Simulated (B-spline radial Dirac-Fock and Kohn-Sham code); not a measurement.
Level of theory: one-electron (LDA, Dirac) transition rates at Dirac-Fock energies; an atomic code on a B-spline grid. Free neutral atoms.

Q: Order these holes by natural width, smallest first.
A. Ta L2 (2p1/2)
B. At M4 (3d3/2)
C. Rg K (1s)
D. Nd K (1s)
E. Lr K (1s)

A: B (2.99 eV), A (4.75 eV), D (16.9 eV), E (145 eV), C (193 eV).

Values without a named source are computed, but for edge energies of neutral atoms, which are taken from tables.
